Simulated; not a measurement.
```yaml
crystal:
  periodic: [false, false, false]
  atoms:
    - {symbol: C, position_ang: [-1.752955, 1.170577, -1.068256]}
    - {symbol: C, position_ang: [-0.893040, 0.355271, -0.873569]}
    - {symbol: C, position_ang: [0.163210, -0.585022, -0.576858]}
    - {symbol: F, position_ang: [-0.323729, -1.892664, -0.542945]}
    - {symbol: Si, position_ang: [0.968199, -0.186040, 1.113120]}
    - {symbol: H, position_ang: [-2.518694, 1.886545, -1.253318]}
    - {symbol: H, position_ang: [0.925338, -0.543840, -1.364276]}
    - {symbol: H, position_ang: [-0.075859, -0.234078, 2.163068]}
    - {symbol: H, position_ang: [2.026230, -1.192405, 1.379522]}
    - {symbol: H, position_ang: [1.564299, 1.170356, 1.026411]}
basis:
  gaussian: {orbitals: def2-TZVPD}
magnetization: {spin_polarized: true, initial_magnetization: 2}
hamiltonian: {xc: {name: B3LYP5}}
accuracy: high
```

```sh
$ dft run in.yaml --threads 4 --pin off --events-out ev --progress --plain --max-ram 10444MiB
```

Output, abridged:

```
Functional definition: B3LYP5
3896 factors; integrals over basis functions are off by at most 4.0e-9 eV
mean field evaluation 1: about -13768.7258 eV, gradient 4.1e1 eV
mean field evaluation 2: about -13735.5914 eV, gradient 7.7e1 eV
mean field evaluation 4: about -13776.0168 eV, gradient 1.9e1 eV
mean field evaluation 8: about -13777.8013 eV, gradient 5.3e-1 eV
mean field evaluation 16: about -13778.0337 eV, gradient 3.5e-1 eV
mean field evaluation 32: about -13778.0366 eV, gradient 2.6e-3 eV
mean field -13778.03659632 eV, -506.3335058261 hartree, gradient 7.6e-8 eV, S^2 2.006313; 4 other end points of the search recorded, 0 dependent functions left out
reference -13778.03664352 eV, -506.3335075606 hartree; 24, 22 occupied and 215, 217 virtual orbitals, 3896 factors
Total energy: -13778.03664352 eV, -506.3335075606 hartree
```

Hardware: 4 threads of an Arm Neoverse V1 on a shared host. Wall time 45 s, peak host memory 1.6 GiB.
